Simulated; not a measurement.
Two members of one family (Series SiHX3), computed with an electronic-structure code in the gas phase. The two geometries come from different levels. Binding counts from free atoms in the multiplicity of their measured ground term, without zero-point energy. The structures are stationary points that may keep the symmetry of their start.

First: SiH(NHEt)3 (singlet, charge 0, r2SCAN-D4/def2-SVP geometry).

```xyz
29

Si   -0.119    0.155    0.148
H     0.408   -0.674   -0.995
N    -1.765   -0.290    0.421
C    -2.725   -0.687   -0.591
C    -3.053   -2.177   -0.568
H    -2.057   -0.473    1.378
H    -3.663   -0.102   -0.499
H    -2.309   -0.418   -1.580
H    -2.144   -2.777   -0.734
H    -3.794   -2.440   -1.342
H    -3.474   -2.468    0.411
N    -0.018    1.841   -0.224
C     1.098    2.493   -0.882
C     0.849    2.795   -2.358
H    -0.886    2.370   -0.239
H     1.369    3.432   -0.357
H     1.982    1.836   -0.783
H     0.645    1.867   -2.916
H     1.716    3.298   -2.821
H    -0.025    3.458   -2.477
N     0.825   -0.142    1.564
C     1.357   -1.424    1.981
C     2.865   -1.553    1.778
H     1.202    0.660    2.059
H     1.112   -1.626    3.043
H     0.840   -2.213    1.407
H     3.125   -1.428    0.714
H     3.237   -2.535    2.115
H     3.403   -0.777    2.348
```

```csv
level,HOMO (eV),LUMO (eV),gap (eV),binding per atom (eV)
PBE-D4/def2-SVP,-4.64,0.95,5.59,4.06
PBE-D4/def2-TZVP,-4.86,0.37,5.23,4.04
r2SCAN-D4/def2-TZVP,-5.11,0.95,6.05,3.96
PBE0-D4/def2-SVP,-6.01,1.83,7.84,4.01
PBE0-D4/def2-TZVP,-6.17,1.17,7.34,3.99
```

Second: SiH(NMeEt)3 (singlet, charge 0, PBE-D4/def2-SVP geometry).

| atom | x (Å) | y (Å) | z (Å) |
| --- | --- | --- | --- |
| Si1 | 0.2474 | -0.0511 | -0.0501 |
| H2 | 1.7065 | -0.3114 | -0.3379 |
| N3 | -0.1988 | -0.9662 | 1.3707 |
| C4 | -1.0734 | -0.4621 | 2.4086 |
| C5 | 0.2541 | -2.3434 | 1.5144 |
| C6 | 1.2730 | -2.5606 | 2.6409 |
| H7 | -2.0274 | -1.0428 | 2.4793 |
| H8 | -0.6042 | -0.4845 | 3.4199 |
| H9 | -1.3349 | 0.5926 | 2.1934 |
| H10 | -0.6244 | -3.0195 | 1.6700 |
| H11 | 0.7061 | -2.6642 | 0.5488 |
| H12 | 1.5800 | -3.6252 | 2.6991 |
| H13 | 2.1807 | -1.9447 | 2.4701 |
| H14 | 0.8576 | -2.2826 | 3.6322 |
| N15 | -0.6999 | -0.5568 | -1.4303 |
| C16 | -1.9322 | -1.3106 | -1.3329 |
| C17 | -0.2697 | -0.1841 | -2.7712 |
| C18 | 0.2437 | -1.3524 | -3.6219 |
| H19 | -2.8067 | -0.7459 | -1.7435 |
| H20 | -1.8914 | -2.2841 | -1.8755 |
| H21 | -2.1468 | -1.5376 | -0.2702 |
| H22 | -1.1075 | 0.3295 | -3.3083 |
| H23 | 0.5329 | 0.5818 | -2.6790 |
| H24 | 0.5581 | -1.0029 | -4.6275 |
| H25 | 1.1146 | -1.8365 | -3.1342 |
| H26 | -0.5356 | -2.1274 | -3.7700 |
| N27 | 0.0351 | 1.6602 | 0.2291 |
| C28 | -1.0816 | 2.4303 | -0.2785 |
| C29 | 0.9861 | 2.3741 | 1.0705 |
| C30 | 1.8724 | 3.3753 | 0.3178 |
| H31 | -1.7125 | 2.8523 | 0.5431 |
| H32 | -0.7640 | 3.2883 | -0.9177 |
| H33 | -1.7279 | 1.7804 | -0.9010 |
| H34 | 0.4428 | 2.9022 | 1.8948 |
| H35 | 1.6337 | 1.6235 | 1.5786 |
| H36 | 2.5750 | 3.8824 | 1.0112 |
| H37 | 2.4676 | 2.8590 | -0.4634 |
| H38 | 1.2716 | 4.1647 | -0.1795 |

Task: What does the change do? Estimate second minus first.

Result: 
| level | Δ HOMO (eV) | Δ LUMO (eV) | Δ gap (eV) | Δ binding per atom (eV) |
| --- | --- | --- | --- | --- |
| PBE-D4/def2-SVP | 0.17 | -0.42 | -0.59 | 0.06 |
| PBE-D4/def2-TZVP | 0.25 | -0.32 | -0.58 | 0.05 |
| r2SCAN-D4/def2-TZVP | 0.29 | -0.29 | -0.58 | 0.05 |
| PBE0-D4/def2-SVP | 0.25 | -0.44 | -0.69 | 0.06 |
| PBE0-D4/def2-TZVP | 0.31 | -0.33 | -0.64 | 0.05 |

Wall times: PBE-D4/def2-SVP single point (4 runs, 29 to 38 atoms), 4 to 33 s each; PBE-D4/def2-TZVP single point (4 runs, 29 to 38 atoms), 10 to 55 s each; r2SCAN-D4/def2-TZVP single point (3 runs, 29 to 38 atoms), 16 to 91 s each; PBE0-D4/def2-TZVP single point (4 runs, 29 to 38 atoms), 18 to 87 s each; PBE0-D4/def2-SVP single point (4 runs, 29 to 38 atoms), 7.5 s to 7.7 min each; r2SCAN-D4/def2-SVP relaxation (29 atoms), 89 s; PBE-D4/def2-SVP relaxation (38 atoms), 2.3 min. They ran on 4 threads of Arm Neoverse N1 or Arm Neoverse V2. Launch command: `dft run in.yaml --threads 4 --pin off --events-out ev --progress --plain --max-ram 6963MiB`. The times give a sense of scale, and aren't a controlled comparison. The hosts were shared with other jobs. The program was a development build.
